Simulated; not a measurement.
All-electron atom: P IV in [Ne] 3s2. Calculated with a radial shooting solver on a logarithmic mesh with Libxc functionals: scalar-relativistic Kohn-Sham, PW91, spin-unpolarised, spherical densities, point nucleus.

Local quantities along the radius. ELF = 1/(1 + alpha^2) is the electron localisation function; alpha = (tau - tau_W)/tau_unif compares the Pauli kinetic energy density with that of the uniform gas; r v_xc is r times the local exchange-correlation potential (hartree bohr); 4 pi r^2 rho is in e/bohr. tau is taken from the large components.

r (bohr)	ELF	alpha	r v_xc	4 pi r^2 rho
0.005434	1.000	0.009855	-0.1044	0.7155
0.006963	1.000	0.01041	-0.1218	1.119
0.008923	1.000	0.01122	-0.1434	1.727
0.01134	1.000	0.01235	-0.1689	2.588
0.01454	1.000	0.01404	-0.2006	3.850
0.01863	1.000	0.01660	-0.2381	5.577
0.02387	1.000	0.02061	-0.2813	7.806
0.03035	0.999	0.02697	-0.3278	10.37
0.03889	0.999	0.03851	-0.3788	13.18
0.04983	0.996	0.06080	-0.4292	15.63
0.06335	0.989	0.1063	-0.4724	16.99
0.08118	0.955	0.2175	-0.5051	16.78
0.104	0.797	0.5045	-0.5212	14.89
0.1322	0.434	1.143	-0.5235	12.40
0.1695	0.218	1.893	-0.5213	10.82
0.2172	0.297	1.538	-0.5740	11.55
0.2783	0.607	0.8049	-0.7130	14.08
0.3538	0.812	0.4818	-0.8186	15.89
0.4533	0.869	0.3888	-0.8636	14.73
0.5809	0.829	0.4542	-0.8299	10.46
0.7385	0.559	0.8883	-0.7281	5.720
0.9464	0.127	2.624	-0.6120	2.671
1.213	0.154	2.343	-0.5768	1.766
1.542	0.801	0.4983	-0.6801	1.559
1.976	0.994	0.07735	-0.6353	1.024
2.532	1.000	0.01339	-0.4476	0.3917
3.244	1.000	0.002375	-0.5200	0.08073
4.124	1.000	0.0004404	-0.1862	0.008092
5.285	1.000	0.00007778	-0.004410	0.0002695

On this mesh the ELF has minima near r = 0.17, 1.1 bohr, which separate the shells, and maxima near 0.45 (0.87).

Self-consistent cycle (total energy in hartree, residual of the potential): 1: -338.218791, 5e+00; 2: -339.261282, 3e+00; 3: -339.883479, 2e-01; 4: -339.886288, 1e-01; 5: -339.887588, 2e-02; 6: -339.887641, 9e-04; 7: -339.887641, 2e-04; 8: -339.887641, 5e-06; 9: -339.887641, 3e-06; 10: -339.887641, 2e-07; 11: -339.887641, 4e-08; 12: -339.887641, 1e-08; 13: -339.887641, 5e-09; 14: -339.887641, 3e-10.

Timing: the run behind this took 0.1 s on one thread of Arm Neoverse N1. The host was shared with other jobs.
